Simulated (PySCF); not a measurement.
# Si3GeH9O2F

Si3GeH9O2F is a molecule, neutral, singlet. The structure, one conformer, was relaxed in the gas phase by PBE0-D3(BJ)/def2-SVP. No frequency run checks that it is a minimum.

SMILES: [F][Ge]([SiH3])([O][SiH3])[O][SiH3]

```csv
atom,x (Å),y (Å),z (Å)
Ge1,-0.109,0.761,-0.449
Si2,-0.093,1.592,-2.667
O3,1.461,0.139,0.032
Si4,2.138,-0.510,1.412
O5,-1.314,-0.500,-0.245
Si6,-1.947,-1.428,0.986
F7,-0.504,1.964,0.745
H8,-1.435,2.171,-2.956
H9,0.192,0.441,-3.568
H10,0.970,2.628,-2.776
H11,2.321,-1.980,1.233
H12,1.258,-0.266,2.595
H13,3.466,0.129,1.638
H14,-2.898,-2.398,0.376
H15,-0.856,-2.177,1.683
H16,-2.662,-0.577,1.982
```

Shieldings: GIAO PBE0/pcSseg-1. Shifts are against computed references at the same level: H TMS (σ 31.27 ppm), Si TMS (σ 352.0 ppm). Core levels by delta-SCF with SCAN, pcX-2 on the ionised atom and pcseg-1 elsewhere, spin-free X2C (2p3/2 is the spin-free 2p value less a third of a first-order spin-orbit splitting); from the vacuum level, for chosen atoms.

(1) Give the shieldings and core levels atom by atom.

(2) By CAM-B3LYP/def2-SVPD (TDDFT singlets, Tamm-Dancoff triplets, ionisation by delta-SCF), where does absorption start, and what does vertical ionisation take?

Results:

(1) 
```
      atoms         bonded to  σ (ppm)  δ (ppm)  core level (eV)
        Ge1  1 F + 2 O + 1 Si   1342.8        -                -
        Si2        1 Ge + 3 H    454.0   -102.0     2p3/2 107.45
         O3       1 Ge + 1 Si    269.6        -        1s 537.56
        Si4         1 O + 3 H    384.8    -32.8     2p3/2 107.38
         O5       1 Ge + 1 Si    267.9        -        1s 537.57
        Si6         1 O + 3 H    386.5    -34.5                -
         F7              1 Ge    303.8        -        1s 691.11
  H8 H9 H10              1 Si    27.54     3.73                -
H11 H12 H13              1 Si    26.13     5.14                -
H14 H15 H16              1 Si    26.11     5.16                -
```

Values are those of this one static structure, with the three H of a rotating XH3 group averaged; atoms that internal rotation interchanges would show their mean in an NMR spectrum.

(2) The first singlet with intensity lies at 7.47 eV (f 0.004); what lies below it is dark. The lowest singlet lies at 7.26 eV (f 0.000), the strongest of the first 6 at 8.03 eV (f 0.065), the lowest triplet at 6.88 eV; vertical ionisation takes 10.78 eV.

Shieldings and excitations lack spin-orbit coupling, which matters at and next to atoms heavier than Zn.

Timing: 3 timed runs behind this (inputs of 16 atoms) took 73 s to 9.3 min of wall time each, on one thread of Intel Xeon Platinum 8259CL. For example: PBE0/pcSseg-1 NMR shielding, 73 s; TDDFT CAM-B3LYP/def2-SVPD, 9.3 min. Each time covers all that its run computed. The hosts were shared, so the times are rough.
